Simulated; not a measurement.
Rg I, configuration [Rn] 5f12 6d10 7s2 7p1 (a chosen configuration; the ground configuration is not known).

All-electron calculation, scalar-relativistic Kohn-Sham, r2SCAN, spin-polarised, spherical densities, finite nucleus; open shells are filled with parallel spins first (spin-orbit coupling, left out, can overturn this in heavy ions); meta-GGA in the generalised Kohn-Sham scheme; Fermi nuclear charge, rms radius 6.05 fm (estimated from 0.836 A^(1/3) + 0.57 fm). Program: a radial shooting solver on a logarithmic mesh with Libxc functionals.

Energy parts (eV):
total: -1245795.36
kinetic: 1635879.48
electron-nucleus: -3306713.15
Hartree: 443240.78
exchange-correlation: -18202.47

Orbitals (lengths in bohr, moments of r in powers of bohr):
[
 {"orbital": "1s up", "occ.": "1", "eigenvalue (eV)": "-187690.5", "<r^4>": "6.598e-08", "<r^2>": "0.0001452"},
 {"orbital": "1s down", "occ.": "1", "eigenvalue (eV)": "-187690.4", "<r^4>": "6.598e-08", "<r^2>": "0.0001452"},
 {"orbital": "2s up", "occ.": "1", "eigenvalue (eV)": "-38094.90", "<r^4>": "8.078e-06", "<r^2>": "0.002113"},
 {"orbital": "2s down", "occ.": "1", "eigenvalue (eV)": "-38094.88", "<r^4>": "8.078e-06", "<r^2>": "0.002113"},
 {"orbital": "2p up", "occ.": "3", "eigenvalue (eV)": "-28814.15", "<r^4>": "9.652e-06", "<r^2>": "0.002181"},
 {"orbital": "2p down", "occ.": "3", "eigenvalue (eV)": "-28814.13", "<r^4>": "9.652e-06", "<r^2>": "0.002181"},
 {"orbital": "3s up", "occ.": "1", "eigenvalue (eV)": "-10216.52", "<r^4>": "0.0002871", "<r^2>": "0.01373"},
 {"orbital": "3s down", "occ.": "1", "eigenvalue (eV)": "-10215.76", "<r^4>": "0.0002870", "<r^2>": "0.01373"},
 {"orbital": "3p up", "occ.": "3", "eigenvalue (eV)": "-7731.986", "<r^4>": "0.0004213", "<r^2>": "0.01639"},
 {"orbital": "3p down", "occ.": "3", "eigenvalue (eV)": "-7731.111", "<r^4>": "0.0004213", "<r^2>": "0.01639"},
 {"orbital": "3d up", "occ.": "5", "eigenvalue (eV)": "-6189.185", "<r^4>": "0.0003402", "<r^2>": "0.01401"},
 {"orbital": "3d down", "occ.": "5", "eigenvalue (eV)": "-6188.494", "<r^4>": "0.0003401", "<r^2>": "0.01400"},
 {"orbital": "4s up", "occ.": "1", "eigenvalue (eV)": "-2923.716", "<r^4>": "0.005361", "<r^2>": "0.06137"},
 {"orbital": "4s down", "occ.": "1", "eigenvalue (eV)": "-2923.348", "<r^4>": "0.005363", "<r^2>": "0.06138"},
 {"orbital": "4p up", "occ.": "3", "eigenvalue (eV)": "-2117.823", "<r^4>": "0.008620", "<r^2>": "0.07724"},
 {"orbital": "4p down", "occ.": "3", "eigenvalue (eV)": "-2117.641", "<r^4>": "0.008618", "<r^2>": "0.07724"},
 {"orbital": "4d up", "occ.": "5", "eigenvalue (eV)": "-1528.139", "<r^4>": "0.01053", "<r^2>": "0.08343"},
 {"orbital": "4d down", "occ.": "5", "eigenvalue (eV)": "-1527.872", "<r^4>": "0.01052", "<r^2>": "0.08342"},
 {"orbital": "4f up", "occ.": "7", "eigenvalue (eV)": "-977.6344", "<r^4>": "0.009657", "<r^2>": "0.07572"},
 {"orbital": "4f down", "occ.": "7", "eigenvalue (eV)": "-976.9934", "<r^4>": "0.009648", "<r^2>": "0.07571"},
 {"orbital": "5s up", "occ.": "1", "eigenvalue (eV)": "-764.3735", "<r^4>": "0.07892", "<r^2>": "0.2389"},
 {"orbital": "5s down", "occ.": "1", "eigenvalue (eV)": "-762.5434", "<r^4>": "0.07868", "<r^2>": "0.2385"},
 {"orbital": "5p up", "occ.": "3", "eigenvalue (eV)": "-498.3909", "<r^4>": "0.1412", "<r^2>": "0.3174"},
 {"orbital": "5p down", "occ.": "3", "eigenvalue (eV)": "-495.9837", "<r^4>": "0.1409", "<r^2>": "0.3170"},
 {"orbital": "5d up", "occ.": "5", "eigenvalue (eV)": "-283.2532", "<r^4>": "0.2395", "<r^2>": "0.4053"},
 {"orbital": "5d down", "occ.": "5", "eigenvalue (eV)": "-280.6689", "<r^4>": "0.2399", "<r^2>": "0.4054"},
 {"orbital": "5f up", "occ.": "7", "eigenvalue (eV)": "-84.3021", "<r^4>": "0.5675", "<r^2>": "0.5861"},
 {"orbital": "5f down", "occ.": "5", "eigenvalue (eV)": "-81.8994", "<r^4>": "0.5787", "<r^2>": "0.5902"},
 {"orbital": "6s up", "occ.": "1", "eigenvalue (eV)": "-143.0076", "<r^4>": "1.342", "<r^2>": "0.9787"},
 {"orbital": "6s down", "occ.": "1", "eigenvalue (eV)": "-141.4094", "<r^4>": "1.362", "<r^2>": "0.9856"},
 {"orbital": "6p up", "occ.": "3", "eigenvalue (eV)": "-69.1261", "<r^4>": "3.333", "<r^2>": "1.516"},
 {"orbital": "6p down", "occ.": "3", "eigenvalue (eV)": "-68.3085", "<r^4>": "3.391", "<r^2>": "1.529"},
 {"orbital": "6d up", "occ.": "5", "eigenvalue (eV)": "-13.4785", "<r^4>": "17.60", "<r^2>": "3.179"},
 {"orbital": "6d down", "occ.": "5", "eigenvalue (eV)": "-13.1030", "<r^4>": "16.97", "<r^2>": "3.154"},
 {"orbital": "7s up", "occ.": "1", "eigenvalue (eV)": "-12.4751", "<r^4>": "64.48", "<r^2>": "6.413"},
 {"orbital": "7s down", "occ.": "1", "eigenvalue (eV)": "-11.9144", "<r^4>": "58.77", "<r^2>": "6.185"},
 {"orbital": "7p up", "occ.": "1", "eigenvalue (eV)": "-2.3729", "<r^4>": "664.6", "<r^2>": "19.15"}
]

The highest occupied level is 7p up at -2.373 eV. The density falls to 0.001 e/bohr^3 at r = 4.62 bohr. The electron density at the nucleus is 3.695e+07 e/bohr^3 (large components only).

The run behind this took 0.43 s of wall time on one thread (processor not recorded).
